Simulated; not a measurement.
Results of a calculation; reference values are marked as such.
The osmium ion Os+, 75 electrons, occupied as [Kr] 4d10 4f14 5s2 5p4 5d6 6s1 6d2 (not the ground configuration). Code: a radial shooting solver on a logarithmic mesh with Libxc functionals. Model: non-relativistic Kohn-Sham, TPSS, spin-unpolarised, spherical densities, point nucleus; meta-GGA in the generalised Kohn-Sham scheme; relativity is left out, which matters for an element this heavy.

Normalised radial functions P(r) = r R(r), r in bohr:

```
   r/bohr * 4d, o 5d, + 6s (the largest magnitude, 1.58, reaches the edge; | marks zero, & curves that meet)
0.0006591                             &
0.0007735                             &
0.0009077                             &
 0.001065                             &
  0.00125                             &
 0.001467                             &
 0.001721                             &
  0.00202                             &+
 0.002371                             &+
 0.002782                             &+
 0.003265                             &+
 0.003831                             &+
 0.004496                             &+
 0.005276                             &+
 0.006192                             &+
 0.007266                             &+
 0.008527                             &+
  0.01001                             &+
  0.01174                             &+
  0.01378                             &+
  0.01617                             o&
  0.01898                             o&
  0.02227                             &*
  0.02613                             +o*
  0.03067                            +|o*
  0.03599                            +|o *
  0.04223                           + | o  *
  0.04956                           + | o   *
  0.05816                           + |  o    *
  0.06825                           + |  o       *
  0.08009                            +|   o        *
  0.09399                             +    o         *
   0.1112                             |+   o          *
   0.1305                             | +  o         *
   0.1531                             |  +o        *
   0.1797                             | o+    *
   0.2109                             o&
   0.2474                     *    o  +
   0.2904             *         o  +  |
   0.3408      *               o  +   |
   0.3999  *                   o  +   |
   0.4693  *                    o   + |
   0.5507     *                     o +
   0.6462          *                  | o +
   0.7584                *            |     +o
     0.89                     *       |      +   o
    1.044                        *    |    +        o
    1.226                           * |+              o
    1.438                          + *|              o
    1.688                     +       *            o
    1.981                  +          *          o
    2.324                 +           *       o
    2.728                 +           *    o
    3.201                   +         *  o
    3.756                      +      *o
    4.408                        +    *o
    5.173                          +  &
     6.07                            +&
    7.124                             &
     8.36                             &
     9.81                             &
    11.51                             &
    13.51                             &
    15.85                             &
```

4d: eigenvalue -305.20 eV, 1 radial node at r = 0.213 bohr, <r> = 0.491 bohr, 90 % of the charge inside 0.733 bohr. 5d: eigenvalue -29.312 eV, 2 radial nodes at r = 0.206, 0.601 bohr, <r> = 1.52 bohr, 90 % of the charge inside 2.27 bohr. 6s: eigenvalue -18.202 eV, 5 radial nodes at r = 0.0253, 0.0950, 0.239, 0.540, 1.29 bohr, <r> = 2.68 bohr, 90 % of the charge inside 3.88 bohr.

The calculation behind this took 0.17 s of wall time on one thread (processor not recorded).
